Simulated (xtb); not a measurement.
xtb input (GFN2-xTB):

```bash
xtb mol.xyz --gfn 2 --sp --chrg 1 --uhf 0
```
mol.xyz:
```
1

Lu     0.00000000     0.00000000     0.00000000
```

Output:

```
           -------------------------------------------------
          |                Calculation Setup                |
           -------------------------------------------------

           -------------------------------------------------
          |                 G F N 2 - x T B                 |
           -------------------------------------------------

        Reference                      10.1021/acs.jctc.8b01176
      * Hamiltonian:
        H0-scaling (s, p, d)           1.850000    2.230000    2.230000
        zeta-weighting                 0.500000
      * Dispersion:
        s8                             2.700000
        a1                             0.520000
        a2                             5.000000
        s9                             5.000000
      * Repulsion:
        kExp                           1.500000    1.000000
        rExp                           1.000000
      * Coulomb:
        alpha                          2.000000
        third order                    shell-resolved
        anisotropic                    true
        a3                             3.000000
        a5                             4.000000
        cn-shift                       1.200000
        cn-exp                         4.000000
        max-rad                        5.000000

          ...................................................
          :                      SETUP                      :
          :.................................................:
          :  # basis functions                  10          :
          :  # atomic orbitals                   9          :
          :  # shells                            3          :
          :  # electrons                         2          :
          :  max. iterations                   250          :
          :  Hamiltonian                  GFN2-xTB          :
          :  restarted?                      false          :
          :  GBSA solvation                  false          :
          :  PC potential                    false          :
          :  electronic temp.          300.0000000     K    :
          :  accuracy                    1.0000000          :
          :  -> integral cutoff          0.2500000E+02      :
          :  -> integral neglect         0.1000000E-07      :
          :  -> SCF convergence          0.1000000E-05 Eh   :
          :  -> wf. convergence          0.1000000E-03 e    :
          :  Broyden damping             0.4000000          :
          :  net charge                          1          :
          :  unpaired electrons                  0          :
          ...................................................

 iter      E             dE          RMSdq      gap      omega  full diag
   1     -0.4219480 -0.421948E+00  0.163E+01    5.94       5.9  T
   2     -0.4219480  0.000000E+00  0.131E+01    5.98       6.0  T
   3     -0.4219480  0.000000E+00  0.101E+01    5.98       6.0  T
   4     -0.4219480  0.000000E+00  0.805E+00    5.96       6.0  T
   5     -0.4219480  0.000000E+00  0.644E+00    5.94       5.9  T
   6     -0.4219480  0.000000E+00  0.515E+00    5.91       5.9  T
   7     -0.4219480  0.000000E+00  0.412E+00    5.89       5.9  T
   8     -0.4219480  0.000000E+00  0.330E+00    5.87       5.9  T
   9     -0.4219480  0.000000E+00  0.264E+00    5.85       5.8  T
  10     -0.4219480  0.000000E+00  0.211E+00    5.83       5.8  T
  11     -0.4219480  0.000000E+00  0.169E+00    5.82       5.8  T
  12     -0.4219480  0.000000E+00  0.135E+00    5.81       5.8  T
  13     -0.4219480  0.000000E+00  0.108E+00    5.80       5.8  T
  14     -0.4219480  0.000000E+00  0.864E-01    5.79       5.8  T
  15     -0.4219480  0.000000E+00  0.691E-01    5.78       5.8  T
  16     -0.4219480  0.000000E+00  0.553E-01    5.78       5.8  T
  17     -0.4219480  0.000000E+00  0.442E-01    5.77       5.8  T
  18     -0.4219480  0.000000E+00  0.354E-01    5.77       5.8  T
  19     -0.4219480  0.000000E+00  0.283E-01    5.77       5.8  T
  20     -0.4219480  0.000000E+00  0.227E-01    5.77       5.8  T
  21     -0.4219480  0.000000E+00  0.181E-01    5.76       5.8  T
  22     -0.4219480  0.000000E+00  0.145E-01    5.76       5.8  T
  23     -0.4219480  0.000000E+00  0.116E-01    5.76       5.8  T
  24     -0.4219480  0.000000E+00  0.928E-02    5.76       5.8  T
  25     -0.4219480  0.000000E+00  0.742E-02    5.76       5.8  T
  26     -0.4219480  0.000000E+00  0.594E-02    5.76       5.8  T
  27     -0.4219480  0.000000E+00  0.475E-02    5.76       5.8  T
  28     -0.4219480  0.000000E+00  0.380E-02    5.76       5.8  T
  29     -0.4219480  0.000000E+00  0.304E-02    5.76       5.8  T
  30     -0.4219480  0.000000E+00  0.243E-02    5.76       5.8  T
  31     -0.4219480  0.000000E+00  0.195E-02    5.76       5.8  T
  32     -0.4219480  0.000000E+00  0.156E-02    5.76       5.8  T
  33     -0.4219480  0.000000E+00  0.125E-02    5.76       5.8  T
  34     -0.4219480  0.000000E+00  0.996E-03    5.76       5.8  T
  35     -0.4219480  0.000000E+00  0.797E-03    5.76       5.8  T
  36     -0.4219480  0.000000E+00  0.638E-03    5.76       5.8  T
  37     -0.4219480  0.000000E+00  0.510E-03    5.76       5.8  T
  38     -0.4219480  0.000000E+00  0.408E-03    5.76       5.8  T
  39     -0.4219480  0.000000E+00  0.326E-03    5.76       5.8  T
  40     -0.4219480  0.000000E+00  0.261E-03    5.76       5.8  T
  41     -0.4219480  0.000000E+00  0.209E-03    5.76       5.8  T
  42     -0.4219480  0.000000E+00  0.167E-03    5.76       5.8  T
  43     -0.4219480  0.000000E+00  0.134E-03    5.76       5.8  T
  44     -0.4219480  0.000000E+00  0.107E-03    5.76       5.8  T
  45     -0.4219480  0.000000E+00  0.856E-04    5.76       5.8  T
  46     -0.4219480  0.000000E+00  0.685E-04    5.76       5.8  T

   *** convergence criteria satisfied after 46 iterations ***

         #    Occupation            Energy/Eh            Energy/eV
      -------------------------------------------------------------
         1        2.0000           -0.7785136             -21.1844 (HOMO)
         2                         -0.5669323             -15.4270 (LUMO)
         3                         -0.5669323             -15.4270
         4                         -0.5669323             -15.4270
         5                         -0.5669323             -15.4270
         6                         -0.5669323             -15.4270
       ...                                ...                  ...
         9                         -0.5274399             -14.3524
      -------------------------------------------------------------
                  HL-Gap            0.2115813 Eh            5.7574 eV
             Fermi-level           -0.6727229 Eh          -18.3057 eV

 SCC (total)                   0 d,  0 h,  0 min,  0.001 sec
 SCC setup                      ...        0 min,  0.000 sec (  4.365%)
 Dispersion                     ...        0 min,  0.000 sec (  2.674%)
 classical contributions        ...        0 min,  0.000 sec (  0.296%)
 integral evaluation            ...        0 min,  0.000 sec ( 14.044%)
 iterations                     ...        0 min,  0.001 sec ( 71.911%)
 molecular gradient             ...        0 min,  0.000 sec (  3.525%)
 printout                       ...        0 min,  0.000 sec (  2.768%)

         :::::::::::::::::::::::::::::::::::::::::::::::::::::
         ::                     SUMMARY                     ::
         :::::::::::::::::::::::::::::::::::::::::::::::::::::
         :: total energy              -0.421947987151 Eh    ::
         :: gradient norm              0.000000000000 Eh/a0 ::
         :: HOMO-LUMO gap              5.757419085346 eV    ::
         ::.................................................::
         :: SCC energy                -0.421947987151 Eh    ::
         :: -> isotropic ES            0.174059969453 Eh    ::
Note: The following floating-point exceptions are signalling: IEEE_DENORMAL
normal termination of xtb
         :: -> anisotropic ES          0.000000000000 Eh    ::
         :: -> anisotropic XC          0.000000000000 Eh    ::
         :: -> dispersion              0.000000000000 Eh    ::
         :: repulsion energy           0.000000000000 Eh    ::
         :: add. restraining           0.000000000000 Eh    ::
         :: total charge               1.000000000000 e     ::
         :::::::::::::::::::::::::::::::::::::::::::::::::::::

           -------------------------------------------------
          |                Property Printout                |
           -------------------------------------------------

    * Orbital Energies and Occupations

         #    Occupation            Energy/Eh            Energy/eV
      -------------------------------------------------------------
         1        2.0000           -0.7785136             -21.1844 (HOMO)
         2                         -0.5669323             -15.4270 (LUMO)
         3                         -0.5669323             -15.4270
         4                         -0.5669323             -15.4270
         5                         -0.5669323             -15.4270
         6                         -0.5669323             -15.4270
         7                         -0.5274399             -14.3524
         8                         -0.5274399             -14.3524
         9                         -0.5274399             -14.3524
      -------------------------------------------------------------
                  HL-Gap            0.2115813 Eh            5.7574 eV
             Fermi-level           -0.6727229 Eh          -18.3057 eV

     #   Z          covCN         q      C6AA      α(0)
     1  71 Lu       0.000     1.000  1533.296   130.805

 Mol. C6AA /au·bohr⁶  :       1533.296404
 Mol. C8AA /au·bohr⁸  :     282392.911848
 Mol. α(0) /au        :        130.804511

Wiberg/Mayer (AO) data.
largest (>0.10) Wiberg bond orders for each atom

 ---------------------------------------------------------------------------
     #   Z sym  total        # sym  WBO       # sym  WBO       # sym  WBO
 ---------------------------------------------------------------------------
     1  71 Lu   0.000
 ---------------------------------------------------------------------------

molecular dipole:
                 x           y           z       tot (Debye)
 q only:        0.000       0.000       0.000
   full:        0.000       0.000       0.000       0.000
molecular quadrupole (traceless):
                xx          xy          yy          xz          yz          zz
 q only:        0.000       0.000       0.000       0.000       0.000       0.000
  q+dip:        0.000       0.000       0.000       0.000       0.000       0.000
   full:        0.000       0.000       0.000       0.000       0.000       0.000

           -------------------------------------------------
          | TOTAL ENERGY               -0.421947987151 Eh   |
          | GRADIENT NORM               0.000000000000 Eh/α |
          | HOMO-LUMO GAP               5.757419085346 eV   |
           -------------------------------------------------

------------------------------------------------------------------------
------------------------------------------------------------------------
 total:
 SCF:
```
